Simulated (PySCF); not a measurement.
# Finite-field polarisability of Tc²⁺ (technetium, charge +2)

[Kr] 4d5, high-spin 6S determinant. All numbers are calculated (PySCF 2.14, the spin-free X2C one-electron Hamiltonian (Gaussian nucleus), in ANO-RCC-VTZP (7s6p4d2f1g, 68 functions)). Frozen: [Kr]. Energy changes in a uniform field (μhartree):

```
axis  F (au)        HF       MP2      CCSD   CCSD(T)
   x  0.0051  -101.302  -102.399  -102.629  -102.758
   x  0.0102  -405.356  -409.753  -410.674  -411.192
```

(1) Derive α along x at CCSD(T) from the two fields.

(2) And the mean polarisability at each level?

The basis has no added diffuse functions, which lowers α.

## Answers

(1) With ΔE = −αF²/2 − γF⁴/24, α = −(16 ΔE(F) − ΔE(2F))/(6F²) = 7.900 bohr³.

(2) HF 7.789, MP2 7.873, CCSD 7.890, CCSD(T) 7.900 bohr³.
